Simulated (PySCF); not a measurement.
## Computed structure and properties of Nd(NC)2

System: Nd(NC)2 (singlet in the valence; each metal's 4f electrons, 4 of them, lie in its core potential, out of spins and levels); start: template (C2v). Method: PySCF 2.14.0, RKS PBE0, Nd lcecp-0-SVP with ECP50, N def2-SVP, C def2-SVP; non-relativistic Hamiltonian with scalar-relativistic core potentials where named; density fitting; no spin-orbit coupling.

Input of the relaxation:

```python
mol = gto.M(atom='''
Nd     0.00000     0.00000    -0.33908
N      2.32800    -0.00000     0.70282
C      3.40510    -0.00000     1.18482
N     -2.32800     0.00000     0.70282
C     -3.40510     0.00000     1.18482''',
    basis={'Nd': 'lcecp-0-SVP', 'N': 'def2-SVP', 'C': 'def2-SVP'},
    ecp={'Nd': 'lcecp-0-SVP'},
    charge=0, spin=0)
mf = dft.RKS(mol, xc='PBE0')
mf.grids.atom_grid = (50, 194)  # f atoms: unpruned, at least (60, 302)
mf = mf.density_fit()  # fitting sets: Nd AutoAux, N def2-universal-JKFIT, C def2-universal-JKFIT
mf.conv_tol = 1e-08; mf.max_cycle = 55
mf.kernel(dm0)  # dm0: converged density of the start geometry
# quasi-Newton relaxation in Cartesian coordinates to a largest gradient under 0.00045 Eh/bohr, steps kept in the point group
```

Run from Python with OMP_NUM_THREADS=2; the lines above give its settings. Where DIIS fails, smearing, a level shift and second-order steps follow.
It took 120 s on 2 threads of AMD EPYC 9R45 96-Core Processor (Zen 5) (shared host), from the converged density of the start.

Course of the relaxation:

```tsv
step	energy above end (eV)	largest force component within the symmetry (eV/Å)
0	0.2388	1.255
1	0.1373	0.600
2	0.0818	0.580
3	0.0706	0.069
4	0.0698	0.060
5	0.0647	0.067
6	0.0630	0.055
7	0.0626	0.037
49	0.0009	0.116
50	0.0004	0.069
51	0.0001	0.015
52	0.0000	0.047
53	0.0000	0.024
54	0.0000	0.003
```
(The steps between are left out.)

Relaxed geometry (C2v):

```xyz
5

Nd    0.0000    0.0000    0.3027
N     2.2689    0.0000    1.2886
C     2.8785    0.0000    0.2781
N    -2.2689    0.0000    1.2886
C    -2.8785    0.0000    0.2781
```

```
    contact      Å
Nd1–N2 (NC)  2.474
Nd1–N4 (NC)  2.474
```

On the finer grid (75, 302):

| Quantity | Value |
| --- | --- |
| HOMO | not given (4f levels lie in the core) |
| LUMO | not given (4f levels lie in the core) |
| Dipole about the centre of mass | 2.86 D |
| Set of Mulliken populations of Nd1 outside the core potential | s 2.24, p 6.20, d 0.56, f 0.02 |
| D3(BJ) dispersion energy (not in the energies) | -0.100 eV |

```tsv
atom	Mulliken (e)	Löwdin (e)	spin (e)
Nd1	0.98	0.78	0.00
N2	-0.33	-0.22	0.00
C3	-0.16	-0.17	0.00
N4	-0.33	-0.22	0.00
C5	-0.16	-0.17	0.00
```

The 4f levels lie in the core potential and are missing. Their spin isn't counted.

On the grid (50, 194), as all that follows. Harmonic modes: 1 unstable but soft, so probably a saddle point, though modes this soft are near the noise (counted below −25 cm⁻¹); lowest -27 cm⁻¹ (negative: unstable), highest 2159 cm⁻¹, zero-point energy 0.327 eV.

Taking off one NC (charge -1, singlet; the rest: singlet) in vacuum, both parts rigid, costs 7.21 eV; the small basis without counterpoise inflates it. Most of it is the attraction of opposite charges; other ways to part are cheaper, and one spin state was tried for the rest.

Rigid scan of NC along the line from its metal:

```csv
distance to N2 (Å),energy (eV)
2.17,0.546
2.27,0.213
2.37,0.047
2.47,0.000
2.57,0.037
2.67,0.131
2.87,0.421
3.17,0.956
3.57,1.665
4.07,2.427
```

One start shape was tried, so this needn't be the lowest isomer.

An lcecp potential fixes the number of 4f electrons, so in runs with it no electron can move into or out of that shell; real Nd(II) is rare or takes another configuration.
